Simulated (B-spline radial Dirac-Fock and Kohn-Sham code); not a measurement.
Z = 108 (hassium), transition energy 1570 keV. Level of theory: a Dirac-Hartree-Slater potential of the neutral atom with a Latter tail (no hole, which puts coefficients of high multipoles low close above an edge), finite nucleus with surface currents; a B-spline atomic structure program. Subshells that would emit electrons below 1 keV are left out, and so is internal pair formation.

Q: A pure transition shows α(K) = 0.140, L1/L2 = 3.09 and L1/L3 = 19.0. What is its multipolarity?
A. M4
B. M2
C. E2
D. M1
E. E3
F. E4
G. E1
H. M3

A: A. For comparison, α(K), L1/L2, L1/L3 are E1 0.00270, 6.07, 28.1; E2 0.00889, 2.29, 35.8; E3 0.0186, 1.46, 36.1; E4 0.0316, 1.11, 30.1; M1 0.0337, 5.08, 426; M2 0.0712, 4.62, 166; M3 0.102, 3.73, 45.9.

Values without a named source are computed, but for edge energies of neutral atoms, which are taken from tables.
